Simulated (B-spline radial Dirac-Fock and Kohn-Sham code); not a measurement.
Electron momentum distribution of Md⁵⁹⁺: Compton profiles

System: Md⁵⁹⁺ in the configuration 1s2 2s2 2p6 3s2 3p6 3d10 4s2 4p6 4d6.

Level of theory: the impulse approximation on configuration-average Dirac-Fock orbitals; a radial finite-basis atomic code. pz is in atomic units of momentum; subshell profiles are per electron, for a selection of subshells; open shells are spread over both j values by their weights.

```
  pz   J total   J 2s1/2   J 3d3/2   J 4p3/2   J 4d5/2
   0     1.431    0.0230    0.0211    0.0602    0.0447
0.62     1.428    0.0230    0.0211    0.0602    0.0447
 0.9     1.424    0.0230    0.0211    0.0601    0.0447
 1.3     1.416    0.0229    0.0211    0.0601    0.0447
 1.9     1.398    0.0228    0.0211    0.0597    0.0447
 2.7     1.363    0.0227    0.0211    0.0583    0.0446
 3.9     1.288    0.0223    0.0211    0.0534    0.0442
 5.6     1.140    0.0215    0.0211    0.0406    0.0416
 8.1    0.8884    0.0199    0.0209    0.0193    0.0314
  12    0.5884    0.0167    0.0195   0.00648    0.0117
  17    0.3844    0.0123    0.0155   0.00554   0.00312
  24    0.2203   0.00688   0.00865   0.00164   0.00263
  35   0.09867   0.00219   0.00253  0.000459   0.00102
  51   0.03793  0.000607  0.000389  0.000314  0.000148
  73   0.01436  0.000527  4.09e-05  8.64e-05  1.29e-05
 110  0.004723  0.000330  2.26e-06  1.03e-05    < 1e-6
```

J(0) = 1.431. The 4p3/2 subshell gives the largest part, 17 %.

Mean momentum ⟨p⟩ by subshell (a.u.): 1s1/2 135, 2s1/2 47.9, 2p1/2 61.5, 2p3/2 46.2, 3s1/2 23.6, 3p1/2 27.9, 3p3/2 23.5, 3d3/2 28.0, 3d5/2 26.8, 4s1/2 14.0, 4p1/2 15.8, 4p3/2 14.1, 4d3/2 16.0, 4d5/2 15.5.

Values without a named source are computed, but for edge energies of neutral atoms, which are taken from tables.
